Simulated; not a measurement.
A further run on InCl2(vinyl) (C2H3Cl2In).

```yaml
crystal:
  periodic: [false, false, false]
  atoms:
    - {symbol: In, position_ang: [0.910569, 1.091623, -0.383067]}
    - {symbol: Cl, position_ang: [2.826322, 1.745004, -1.566598]}
    - {symbol: Cl, position_ang: [-0.133857, 2.862449, 0.763266]}
    - {symbol: C, position_ang: [0.041882, -0.842454, -0.229201]}
    - {symbol: C, position_ang: [-1.063271, -1.004735, 0.510100]}
    - {symbol: H, position_ang: [0.501924, -1.689273, -0.752202]}
    - {symbol: H, position_ang: [-1.542168, -0.174393, 1.043324]}
    - {symbol: H, position_ang: [-1.541412, -1.988230, 0.614378]}
basis:
  gaussian: {orbitals: STO-3G, final_grid: {core_spheres: 20, valence_spheres: 16, degree: 47}}
hamiltonian: {xc: {name: PBEsol}, dispersion: d3bj}
scf: {omitted_lower_state_checks: [starts]}
output: {forces: true}
```

```sh
$ dft run in.yaml --threads 2 --pin off --events-out ev --progress --plain --max-ram 20480MiB --backend cpu
```

Shortened log:

```
Functional definition: PBEsol
739 factors; integrals over basis functions are off by at most 5.6e-5 eV
mean field evaluation 1: about -181406.9729 eV, gradient 6.2e1 eV
mean field evaluation 2: about -181392.4527 eV, gradient 7.0e1 eV
mean field evaluation 4: about -181419.0718 eV, gradient 1.4e1 eV
mean field evaluation 8: about -181419.5690 eV, gradient 2.1e-1 eV
mean field -181419.56925482 eV, -6667.0461995138 hartree, gradient 6.9e-5 eV, S^2 0.000000; 0 other end points of the search recorded, 0 dependent functions left out
reference -181419.56927844 eV, -6667.0462003821 hartree; 49, 49 occupied and 9, 9 virtual orbitals, 739 factors
Total energy: -181419.66973075 eV, -6667.0498919362 hartree
Atom 0 at     0.910569     1.091623    -0.383067 Å, force    -0.363817    -0.907312     0.045612 eV/Å
Atom 1 at     2.826322     1.745004    -1.566598 Å, force    -1.273744    -0.332609     0.810058 eV/Å
Atom 2 at    -0.133857     2.862449     0.763266 Å, force     0.694573    -1.000463    -0.721012 eV/Å
Atom 3 at     0.041882    -0.842454    -0.229201 Å, force     1.530592     3.079070    -0.347931 eV/Å
Atom 4 at    -1.063271    -1.004735     0.510100 Å, force    -0.102703    -0.343506    -0.008295 eV/Å
Atom 5 at     0.501924    -1.689273    -0.752202 Å, force    -0.049350    -0.415744    -0.065089 eV/Å
Atom 6 at    -1.542168    -0.174393     1.043324 Å, force    -0.196195     0.139865     0.169268 eV/Å
Atom 7 at    -1.541412    -1.988230     0.614378 Å, force    -0.239356    -0.219301     0.117389 eV/Å
Dipole moment:    -0.232048    -0.632365     0.012978 e Å
Checks for a lower state left out: starts
```

Hardware: 2 threads of AMD EPYC 7R13 on a shared host. Wall time 1.7 s.
